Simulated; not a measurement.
Input (B3LYP-D3(BJ)/def2-TZVP):

Input:
```yaml
crystal:
  periodic: [false, false, false]
  atoms:
    - {symbol: C, position_ang: [-0.14602900, 1.02570504, 0.07766398]}
    - {symbol: C, position_ang: [-0.87747190, -0.32216752, -0.03083058]}
    - {symbol: C, position_ang: [0.55493284, -0.21856280, -0.02254846]}
    - {symbol: O, position_ang: [1.66849066, -0.76358473, -0.06054719]}
    - {symbol: H, position_ang: [-0.13229609, 1.56486332, 1.01939926]}
    - {symbol: H, position_ang: [-0.13674327, 1.70836768, -0.76578545]}
    - {symbol: H, position_ang: [-1.38839681, -0.58126527, -0.95187322]}
    - {symbol: H, position_ang: [-1.38668699, -0.72866045, 0.83654443]}
    - {symbol: H, position_ang: [1.71926587, -1.74497842, -0.13599215]}
basis:
  gaussian:
    orbitals: def2-TZVP
hamiltonian:
  xc: b3lyp
  dispersion: d3bj
total_charge: 1
relax: {f_tol: 0.002, max_steps: 150}
```

End of the output:

```
mean field evaluation 96: about -5231.8885 eV, gradient 5.3e-4 eV
mean field -5231.88851765 eV, -192.2683567224 hartree, gradient 2.7e-5 eV, S^2 0.000000; 1 other end points of the search recorded, 0 dependent functions left out
the calculation of the forces begins
reference -5231.88873611 eV, -192.2683647507 hartree; 15, 15 occupied and 139, 139 virtual orbitals, 911 factors
Total energy: -5232.11933535 eV, -192.2768391162 hartree
Atom 0 at    -0.132455     1.036621     0.078891 Å, force     0.000130     0.000306    -0.000006 eV/Å
Atom 1 at    -0.883547    -0.339172    -0.031711 Å, force    -0.000140    -0.000154     0.000018 eV/Å
Atom 2 at     0.539740    -0.210110    -0.021198 Å, force     0.000134    -0.000330     0.000013 eV/Å
Atom 3 at     1.674205    -0.740580    -0.058302 Å, force    -0.000181     0.000088    -0.000006 eV/Å
Atom 4 at    -0.119962     1.549574     1.037964 Å, force     0.000013     0.000039     0.000028 eV/Å
Atom 5 at    -0.124287     1.694507    -0.787231 Å, force    -0.000045    -0.000032    -0.000056 eV/Å
Atom 6 at    -1.370085    -0.590144    -0.971391 Å, force     0.000006     0.000122    -0.000029 eV/Å
Atom 7 at    -1.369341    -0.741434     0.854263 Å, force    -0.000020    -0.000077     0.000018 eV/Å
Atom 8 at     1.660797    -1.719545    -0.135254 Å, force     0.000103     0.000039     0.000020 eV/Å
Dipole moment:    -0.105883    -0.311687    -0.025250 e Å
```

It need not be the lowest isomer of its formula.
